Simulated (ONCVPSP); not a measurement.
LDA (Perdew-Wang 92) ONCV dataset for V, scalar-relativistic all-electron reference.

```
Element                 : V (Z = 23)
Generator               : ONCVPSP 4.0.1
Type                    : optimised norm-conserving Vanderbilt (ONCV)
Functional              : LDA (Perdew-Wang 92)
Relativity              : scalar-relativistic
Frozen core             : [Ne]
Valence charge          : 13
Reference configuration : 3s2 3p6 3d3 (charge +2)
Partial waves           : 3s: rc 0.90 bohr, ncon 3, nbas 8, qcut 7.8 1/bohr, 2 projectors, debl 0.4 Ha; 3p: rc 1.15 bohr, ncon 4, nbas 9, qcut 13.8 1/bohr, 2 projectors, debl 1.6 Ha; 3d: rc 1.05 bohr, ncon 3, nbas 6, qcut 8.7 1/bohr, 2 projectors, debl 2.7 Ha
Local potential         : polynomial inside 0.80 bohr (lpopt 5, dvloc0 2 Ha)
Core correction         : Teter function, fcfact 3.5, rcfact 1.7
```

In the s channel the program set the typed energies aside and used -3.177, 0.250 Ha. In the p channel the program set the typed energies aside and used -2.226, 0.250 Ha.

All-electron outer shells of the reference configuration (LDA (PZ), scalar-relativistic, ld1.x):

```tsv
shell	level (eV)	outermost node (bohr)	outermost maximum (bohr)
3s	-86.45	0.38	0.82
3p	-60.57	0.35	0.84
3d	-21.59	–	0.88
```

(1) What does a ghost test show?

(2) Tests: 3s2 3p6 3d3 4s2; 3s2 3p6 3d3 4s1; 3s2 3p6 3d2; 3s2 3p6 3d4 4s1. Which has the largest error in its energy relative to the reference configuration, and how large is it?

Answers

(1) No bound ghost flagged; GHOST(+) flagged for s at 390.5 eV.

(2) 3s2 3p6 3d2, with +6.6 meV (all-electron minus pseudo) on +29.16 eV.

Time and hardware: the ONCVPSP run behind this took 4.6 s of wall time on one thread (processor not recorded).
